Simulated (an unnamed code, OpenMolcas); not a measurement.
**CH8BNSi (SMILES BN(C)[SiH3]): the HOMO–LUMO gap, rung by rung**

CH8BNSi has 12 atoms, charge 0, and is taken as a singlet. As SMILES, `BN(C)[SiH3]`. The coordinates come from a PBE0-D4/def2-TZVP relaxation.

Quantity: the HOMO–LUMO gap, in eV. The values are calculated.

| level | kind | program | value (eV) | CPU time |
| --- | --- | --- | --- | --- |
| BLYP/6-31G* (spherical functions) | GGA | unnamed code | 6.04 | 7.1 s |
| M06-L/6-31G* (spherical functions) | meta-GGA | OpenMolcas | 6.62 | – |
| TPSS/6-31G* (spherical functions) | meta-GGA | OpenMolcas | 6.32 | – |
| r2SCAN/6-31G* (spherical functions) | meta-GGA | unnamed code | 6.60 | 12 s |
| B3LYP/6-31G* (Cartesian functions) | global hybrid | OpenMolcas | 7.87 | – |
| HSE06/6-31G* (spherical functions) | range-separated hybrid | unnamed code | 7.52 | 9 s |
| B2PLYP/6-31G* (spherical functions) | double hybrid | unnamed code | 10.89 | 11 s |
| PBE-QIDH/6-31G* (spherical functions) | double hybrid | unnamed code | 12.41 | 11 s |

The values span 6.04 to 12.41 eV. Orbital gaps aren't excitation energies, and those of double hybrids come from the SCF part alone; they tend to grow with the share of exact exchange. CPU times are rough (shared hosts, several kinds of processor).

Hardware used for the timed runs behind this: one thread of AMD EPYC 7R43 (Zen 3) or Arm Neoverse V1. The machines were shared, and the unnamed code was a development build.
